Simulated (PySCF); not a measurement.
Spectra and structures to be paired. Computed with TDDFT B3LYP/def2-SVPD, vertical, gas phase, core orbitals frozen in the response (PySCF 2.14.0, density-fitted response routines). Geometries: GFN2-xTB; one conformer of each isolated species. Triplets are in the Tamm–Dancoff approximation.

A. `[SiH3]N[SiH]1C[SiH2]C1`
B. `CC(=O)c1oc(Cl)pc1Cl`
C. `C=C[P@H](=O)CP`

Lowest singlet levels (six at most, fewer where fewer were computed) with oscillator strengths:

1. 5.69 eV (f 0.007); 6.15 eV (f 0.091); 6.35 eV (f 0.005); 6.47 eV (f 0.003); 6.58 eV (f 0.005); 6.63 eV (f 0.005); T1 5.46 eV
2. 5.38 eV (f 0.083); 5.65 eV (f 0.007); 5.93 eV (f 0.008); 6.47 eV (f 0.008); 6.80 eV (f 0.023); 7.04 eV (f 0.126); T1 4.39 eV
3. 3.56 eV (f 0.000); 4.42 eV (f 0.164); 4.57 eV (f 0.093); 4.73 eV (f 0.001); 5.20 eV (f 0.224); 5.40 eV (f 0.000); T1 2.90 eV

Question: Match each spectrum to its molecule.

Answer: 1 = A, 2 = C, 3 = B.
- A: S1 at 5.69 eV, HOMO→LUMO (98%); Löwdin shares by element: HOMO nitrogen 44%, carbon 22%, silicon 9% or more (atoms not listed hold the other 26%); LUMO silicon 34% or more, hydrogen 12% or more, nitrogen 9% (atoms not listed hold the other 44%); HOMO -6.91 and LUMO -0.19 eV.
- B: S1 at 3.56 eV, HOMO-1→LUMO (90%); Löwdin shares by element: HOMO carbon 41% or more, chlorine 16% or more, phosphorus 16% (atoms not listed hold the other 27%); LUMO carbon 32% or more, oxygen 27% (atoms not listed hold the other 41%); HOMO -7.19 and LUMO -2.48 eV; point group Cs, 2 of its 6 listed states under f = 0.0005.
- C: S1 at 5.38 eV, HOMO→LUMO (91%); Löwdin shares by element: HOMO phosphorus 57%, carbon 14% or more, oxygen 7% (atoms not listed hold the other 22%); LUMO carbon 65% or more, phosphorus 8% or more, hydrogen 5% or more (atoms not listed hold the other 22%); HOMO -7.21 and LUMO -1.15 eV.

Run times: 3 timed runs behind this (TDDFT B3LYP/def2-SVPD; inputs of 13 to 17 atoms) took 26 s to 2.4 min of wall time each, on one thread of AMD EPYC 9R45 (where recorded). Some hosts were shared with other jobs.
